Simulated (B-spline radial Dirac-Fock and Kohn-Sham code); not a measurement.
## Neutral tennessine: differential elastic cross section for electrons at 108 keV

Calculated with a radial B-spline solver, using relativistic (Dirac) partial waves in the static field of the Dirac-Fock atom with Furness-McCarthy exchange, without polarisation or absorption potentials.

Input file task.json (cfg lists n, l and occupation; rrms is the nuclear radius in fm):

```json
{"items": [{
  "Z": 117,
  "q": 0,
  "cfg": [[1, 0, 2], [2, 0, 2], [2, 1, 6], [3, 0, 2], [3, 1, 6], [3, 2, 10], [4, 0, 2], [4, 1, 6], [4, 2, 10], [4, 3, 14], [5, 0, 2], [5, 1, 6], [5, 2, 10], [5, 3, 14], [6, 0, 2], [6, 1, 6], [6, 2, 10], [7, 0, 2], [7, 1, 5]],
  "A": 294,
  "rrms": 6.1289,
  "do": "elastic",
  "energies": [[108000.0, 0]],
  "theta": [0, 0.5, 1, 2, 4, 8, 12, 16, 24, 32, 45, 60, 75, 90, 105, 120, 135, 150, 165, 180]
}]}
```

Command: `python xray2_run.py task.json out`

| θ (°) | dσ/dΩ (a₀²/sr) | Sherman function |
| --- | --- | --- |
| 0 | 1220 | 0.000 |
| 0.5 | 688 | 0.000 |
| 1 | 261 | 0.000 |
| 2 | 54.4 | 0.000 |
| 4 | 7.29 | 0.000 |
| 8 | 0.825 | 0.001 |
| 12 | 0.221 | 0.000 |
| 16 | 0.0879 | -0.005 |
| 24 | 0.0226 | -0.015 |
| 32 | 0.00795 | -0.002 |
| 45 | 0.00216 | 0.119 |
| 60 | 0.000813 | 0.277 |
| 75 | 0.000497 | 0.113 |
| 90 | 0.000395 | -0.266 |
| 105 | 0.000349 | -0.596 |
| 120 | 0.000326 | -0.757 |
| 135 | 0.000315 | -0.734 |
| 150 | 0.000311 | -0.565 |
| 165 | 0.000310 | -0.304 |
| 180 | 0.000310 | 0.000 |

The total elastic cross section is 1.25 a₀², the first transport cross section 0.00891 a₀² and the second, weighted with (3/2) sin²θ, 0.0174 a₀². The mean deflection is ⟨1 − cos θ⟩ = 0.00712, and 0.17 % of the collisions scatter beyond 90°.
